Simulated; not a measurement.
Reactions of CH6OSSn, SMILES `C[O][SnH2][SH]`.

Computed with an electronic-structure code on PBE0-D4/def2-TZVP structures; ΔE is electronic, products minus reactants. CCSD(T)/CBS is the MP2 limit (def2-TZVPP, def2-QZVPP) plus CCSD(T) − MP2 in def2-TZVPP, frozen cores. This one scheme is used for every species. Functionals use def2-TZVPP. Triplets are unrestricted, without spin–orbit coupling. def2 core potentials past Kr. For Sn outer-core shells are correlated without core-valence functions, which leaves a few kJ/mol of doubt a bond. Each species was taken in one conformer, which may not be the lowest.

| reaction | CCSD(T)/CBS(def2) (kJ/mol) |
| --- | --- |
| `C[O][SnH2][SH]` → `[CH2]` (triplet) + `[OH][SnH2][SH]` | ? |
| `C[O][SnH2][SH]` + `BOC[SiH3]` → `BOC(C)[SiH3]` + `[OH][SnH2][SH]` | -75 |
| `C[O][SnH2][SH]` + H–F → `C[O][SnH2][F]` + H₂S | 1 |
| `C[O][SnH2][SH]` + CH₃SH → `C[O][SnH2][S]C` + H₂S | 0 |

Problem. Fill in the missing values. (An estimate is asked.)

Solution. Computed: `C[O][SnH2][SH]` → `[CH2]` (triplet) + `[OH][SnH2][SH]`: +371.6 kJ/mol.

Largest T1 diagnostic: 0.014, for `C[O][SnH2][F]`.

Wall-clock times of runs on species here: PBE0-D4/def2-TZVP relaxation (10 runs), 0.6 to 73 s each. They ran on 2 to 4 threads of various AMD EPYC, Arm Neoverse and Intel Xeon processors (where recorded), plus one NVIDIA H100 GPU for 2 of the runs. Some shared hosts and GPUs; development build.
